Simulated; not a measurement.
A set of 12 reactions (redistribution), with CCSD(T)/CBS values in kJ/mol:

```json
{"reaction": "`[CH3][GaH][O]CO` + `BC[SiH2]F` → `B[CH2][GaH][CH3]` + `OCO[SiH2]F`", "ΔE": "-35.4"}
{"reaction": "`N[SiH2]P` + `Cl[CH2][GaH][SeH]` → `P[SiH2][SeH]` + `[NH2][GaH][CH2]Cl`", "ΔE": "39.7"}
{"reaction": "`[CH3][GeH2][GeH3]` + `F[SiH](F)[SeH]` → `[CH3][GeH2][SeH]` + `F[SiH](F)[GeH3]`", "ΔE": "28.1"}
{"reaction": "`BCBO` + `O=C(O[SiH3])[SiH2]F` → `BCB[SiH2]F` + `O=C(O)O[SiH3]`", "ΔE": "149.8"}
{"reaction": "`B[SiH](C)CC` + `C[SiH2]OB[SiH3]` → `B[SiH](C)B[SiH3]` + `CCO[SiH2]C`", "ΔE": "212.7"}
{"reaction": "`C[CH2][Ge][Cl]` + `C[SiH3]` → `[CH3][Ge][Cl]` + `CC[SiH3]`", "ΔE": "2.1"}
{"reaction": "`S[SiH](S)Cl` + `CBCCO` → `OC[SiH](S)Cl` + `CBCS`", "ΔE": "68.5"}
{"reaction": "`N=CBO` + `C[NH][AlH][NH2]` → `CNBO` + `N=[CH][AlH][NH2]`", "ΔE": "-8.1"}
{"reaction": "`[CH3][SnH]([CH3])[AlH2]` + `CC1([SiH3])BC1` → `[AlH2][C]1([SiH3])BC1` + `[CH3][SnH]([CH3])[CH3]`", "ΔE": "-49.5"}
{"reaction": "`O[SiH2]F` + `ClC[SiH2][TeH]` → `O[SiH](F)CCl` + `[SiH3][TeH]`", "ΔE": "-3.4"}
{"reaction": "`O[Si@H](Cl)C[Si@@H](O)F` + `C[SiH2][GeH2][OH]` → `C[SiH2][SiH](O)F` + `[OH][GeH2][CH2][SiH](O)Cl`", "ΔE": "31.5"}
{"reaction": "`S[SiH2]BCl` + `[SiH3][SiH2]S` → `S[SiH2]S` + `[SiH3][SiH2]BCl`", "ΔE": "-10.8"}
```

Computed with an electronic-structure code on PBE0-D4/def2-TZVP structures; ΔE is electronic, products minus reactants. CBS: MP2 limit from def2 TZ/QZ plus the TZ coupled-cluster correction, frozen cores. This one scheme is used for every species. DFT in def2-TZVPP. B3LYP here is the variant with VWN-RPA as its local correlation; programs differ in this. def2 core potentials past Kr. For Ga, Ge, Se, Sn, Te outer-core shells are correlated without core-valence functions, which leaves a few kJ/mol of doubt a bond. Scalar relativity is left out up to krypton. One conformer a species, not always the lowest. Close contacts that the SMILES don't draw, and that count in the energies: O···Ga 2.20 Å in `[CH3][GaH][O]CO`; S···B 2.15 Å in `CBCS`.

(1) Give the mean, mean absolute and largest difference (level minus CCSD(T)/CBS, kJ/mol) for: PBE-D4, ωB97X-V, ωB97M-V, B2PLYP, PBE, B3LYP, HF/def2-TZVPP, SCS-MP2/def2-TZVPP, CCSD/def2-TZVPP, CCSD(T)/def2-TZVPP, HF/def2-QZVPP, MP2/def2-QZVPP, SCS-MP2/def2-QZVPP, CCSD/CBS(def2). (Best estimate.)

The largest T1 diagnostic in the set is 0.015, for `O=C(O[SiH3])[SiH2]F` (customary mark 0.02).

CCSD(T)/CBS is a level of theory with its own doubt, and the functionals carry their triple-zeta basis error, so these figures describe this set and don't rank the functionals.

Answers

(1) The calculation gave: 
```json
{"level": "PBE-D4", "mean": "-3.1", "mean absolute": "6.0", "largest": "-17.4"}
{"level": "ωB97X-V", "mean": "-0.7", "mean absolute": "4.0", "largest": "-12.4"}
{"level": "ωB97M-V", "mean": "0.3", "mean absolute": "3.1", "largest": "7.1"}
{"level": "B2PLYP", "mean": "0.7", "mean absolute": "2.3", "largest": "5.5"}
{"level": "PBE", "mean": "-3.2", "mean absolute": "6.2", "largest": "-16.4"}
{"level": "B3LYP", "mean": "-0.1", "mean absolute": "4.3", "largest": "11.2"}
{"level": "HF/def2-TZVPP", "mean": "2.5", "mean absolute": "9.9", "largest": "30.1"}
{"level": "SCS-MP2/def2-TZVPP", "mean": "1.3", "mean absolute": "2.4", "largest": "7.9"}
{"level": "CCSD/def2-TZVPP", "mean": "0.3", "mean absolute": "2.5", "largest": "-5.3"}
{"level": "CCSD(T)/def2-TZVPP", "mean": "-0.2", "mean absolute": "1.7", "largest": "5.0"}
{"level": "HF/def2-QZVPP", "mean": "2.5", "mean absolute": "9.9", "largest": "30.5"}
{"level": "MP2/def2-QZVPP", "mean": "1.3", "mean absolute": "3.3", "largest": "11.6"}
{"level": "SCS-MP2/def2-QZVPP", "mean": "1.5", "mean absolute": "2.3", "largest": "8.9"}
{"level": "CCSD/CBS(def2)", "mean": "0.5", "mean absolute": "1.8", "largest": "6.1"}
```

Wall times of runs on species here (6 to 16 atoms): PBE-D4/def2-TZVPP single point (48 runs), 0.75 to 7.5 s each on 2 to 4 threads, plus one NVIDIA H100 GPU for 3 of the runs; wB97X-V/def2-TZVPP single point (48 runs), 2.1 to 20 s each on 2 to 4 threads, plus one NVIDIA H100 GPU for 3 of the runs; B97M-V/def2-TZVPP single point (34 runs), 2.2 to 17 s each on 2 to 4 threads; MP2/def2-QZVPP single point (47 runs), 6 to 60 s each on 2 to 4 threads, plus one NVIDIA H100 GPU for 3 of the runs; PBE0-D4/def2-TZVP relaxation (48 runs), 2.9 s to 4 min each on 2 to 4 threads, plus one NVIDIA H100 GPU for 3 of the runs; PBE0-D4/def2-TZVP vibrational analysis (34 runs), 18 s to 5.6 min each on 2 to 4 threads. They ran on various AMD EPYC, Arm Neoverse and Intel Xeon processors (where recorded). Some hosts and some GPUs were shared, and the program was a development build.
